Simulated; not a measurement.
Am14+, 81 electrons, occupied as [Hg] 6p1 (the NIST ground configuration).

All-electron calculation, Dirac Kohn-Sham, PBE, spin-unpolarised, spherical densities, finite nucleus; open shells fill j = l - 1/2 first; Fermi nuclear charge, rms radius 5.9048 fm. Program: a radial shooting solver on a logarithmic mesh with Libxc functionals.

Energy parts (eV):
| part | energy |
|---|---|
| total | -828427.95 |
| kinetic | 1031614.11 |
| electron-nucleus | -2133196.04 |
| Hartree | 286715.77 |
| exchange-correlation | -13561.79 |

Orbitals (lengths in bohr, moments of r in powers of bohr; <r^-3> diverges for s and p1/2; r(90%) holds 90 % of the orbital's charge):
1s1/2: occ. 2; eigenvalue (eV) -125331.1; <r^2> 0.0002392; <r^4> 1.653e-07; r(90%) 0.0242
2s1/2: occ. 2; eigenvalue (eV) -23903.30; <r^2> 0.003502; <r^4> 0.00002204; r(90%) 0.0853
2p1/2: occ. 2; eigenvalue (eV) -23112.43; <r^2> 0.002392; <r^4> 0.00001245; r(90%) 0.0737
2p3/2: occ. 4; eigenvalue (eV) -18618.61; <r^2> 0.003553; <r^-3> 39730; <r^4> 0.00002484; r(90%) 0.0878
3s1/2: occ. 2; eigenvalue (eV) -6286.579; <r^2> 0.02267; <r^4> 0.0007821; r(90%) 0.207
3p1/2: occ. 2; eigenvalue (eV) -5919.744; <r^2> 0.02027; <r^4> 0.0006578; r(90%) 0.199
3p3/2: occ. 4; eigenvalue (eV) -4875.452; <r^2> 0.02635; <r^-3> 9997; <r^4> 0.001087; r(90%) 0.226
3d3/2: occ. 4; eigenvalue (eV) -4290.201; <r^2> 0.01969; <r^-3> 1785; <r^4> 0.0006820; r(90%) 0.201
3d5/2: occ. 6; eigenvalue (eV) -4082.188; <r^2> 0.02129; <r^-3> 1347; <r^4> 0.0007859; r(90%) 0.209
4s1/2: occ. 2; eigenvalue (eV) -1817.312; <r^2> 0.1042; <r^4> 0.01556; r(90%) 0.435
4p1/2: occ. 2; eigenvalue (eV) -1649.057; <r^2> 0.1034; <r^4> 0.01567; r(90%) 0.437
4p3/2: occ. 4; eigenvalue (eV) -1371.718; <r^2> 0.1300; <r^-3> 2692; <r^4> 0.02458; r(90%) 0.488
4d3/2: occ. 4; eigenvalue (eV) -1102.972; <r^2> 0.1282; <r^-3> 454.6; <r^4> 0.02523; r(90%) 0.494
4d5/2: occ. 6; eigenvalue (eV) -1052.422; <r^2> 0.1365; <r^-3> 333.6; <r^4> 0.02850; r(90%) 0.509
4f5/2: occ. 6; eigenvalue (eV) -699.1197; <r^2> 0.1271; <r^-3> 84.29; <r^4> 0.02834; r(90%) 0.509
4f7/2: occ. 8; eigenvalue (eV) -685.5293; <r^2> 0.1310; <r^-3> 78.57; <r^4> 0.03003; r(90%) 0.517
5s1/2: occ. 2; eigenvalue (eV) -597.0550; <r^2> 0.4303; <r^4> 0.2569; r(90%) 0.873
5p1/2: occ. 2; eigenvalue (eV) -529.1302; <r^2> 0.4601; <r^4> 0.2976; r(90%) 0.908
5p3/2: occ. 4; eigenvalue (eV) -458.3491; <r^2> 0.5688; <r^-3> 691.6; <r^4> 0.4528; r(90%) 1.01
5d3/2: occ. 4; eigenvalue (eV) -356.3277; <r^2> 0.6729; <r^-3> 102.7; <r^4> 0.6529; r(90%) 1.11
5d5/2: occ. 6; eigenvalue (eV) -345.0414; <r^2> 0.7112; <r^-3> 75.15; <r^4> 0.7277; r(90%) 1.14
5f5/2: occ. 0; eigenvalue (eV) -228.1561; <r^2> 1.019; <r^-3> 13.86; <r^4> 1.579; r(90%) 1.39
5f7/2: occ. 0; eigenvalue (eV) -225.9690; <r^2> 1.042; <r^-3> 12.95; <r^4> 1.648; r(90%) 1.41
6s1/2: occ. 2; eigenvalue (eV) -261.4092; <r^2> 1.574; <r^4> 3.331; r(90%) 1.65
6p1/2: occ. 1; eigenvalue (eV) -235.5913; <r^2> 1.752; <r^4> 4.148; r(90%) 1.75
6p3/2: occ. 0; eigenvalue (eV) -214.8402; <r^2> 2.083; <r^-3> 208.1; <r^4> 5.825; r(90%) 1.90
7s1/2: occ. 0; eigenvalue (eV) -148.7328; <r^2> 4.413; <r^4> 25.55; r(90%) 2.73

The highest occupied level is 6p1/2 at -235.59 eV. The density falls to 0.001 e/bohr^3 at r = 2.33 bohr.

Cost: the run behind this needed 0.17 s of wall time on one thread (processor not recorded).
